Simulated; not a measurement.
Consider the substitution at a C–O bond: `C[O][In]([CH3])[F]` + `N=C(F)F` → `CN=C(F)F` + `[CH3][In]([OH])[F]`.

Isolated molecules relaxed with PBE0-D4/def2-TZVP; ΔE leaves out vibrations. CCSD(T)/CBS adds triple-zeta CCSD(T) − MP2 to the extrapolated MP2 energy (def2 sets, frozen cores). Functionals use def2-TZVPP. B3LYP here is the variant with VWN-RPA as its local correlation; programs differ in this. Elements past krypton have def2 core potentials. For In outer-core shells are correlated without core-valence functions, which leaves a few kJ/mol of doubt a bond. One conformer a species, not always the lowest.

(1) Is it downhill or uphill in electronic energy at CCSD(T)/CBS, and by how much? (Best estimate.)

(2) What do these levels give: BLYP-D4, B3LYP-D4, r2SCAN, SCS-MP2/def2-TZVPP, HF/def2-QZVPP, MP2/def2-QZVPP? (Best estimate.)

Largest T1 diagnostic among the species: 0.016.

Answers

(1) The calculation gave: Downhill: ΔE = -28.3 kJ/mol.

(2) The program gave: BLYP-D4 -24.4, B3LYP-D4 -25.2, r2SCAN -26.3, SCS-MP2/def2-TZVPP -27.9, HF/def2-QZVPP -21.7, MP2/def2-QZVPP -31.7 kJ/mol.

Leaving LDA and LC-ωPBE aside and taking each functional with its dispersion term where it has one, the values, not all of them listed here, spread over 5.6 kJ/mol, from PBE-QIDH to B97M-V. At CCSD(T), def2-SVP lies +8.5 kJ/mol from the extrapolated value and def2-TZVPP +2.1 kJ/mol.

Wall-clock times of runs on species here (5 to 11 atoms): BLYP-D4/def2-TZVPP single point (4 runs), 1.6 to 2.4 s each; B3LYP-D4/def2-TZVPP single point (4 runs), 2.6 to 5 s each; MP2/def2-QZVPP single point (4 runs), 11 to 23 s each; CCSD(T)/def2-TZVPP single point (4 runs), 29 s to 5.6 min each. They ran on 2 to 4 threads of various Arm Neoverse processors (where recorded). Some hosts were shared, and the program was a development build.
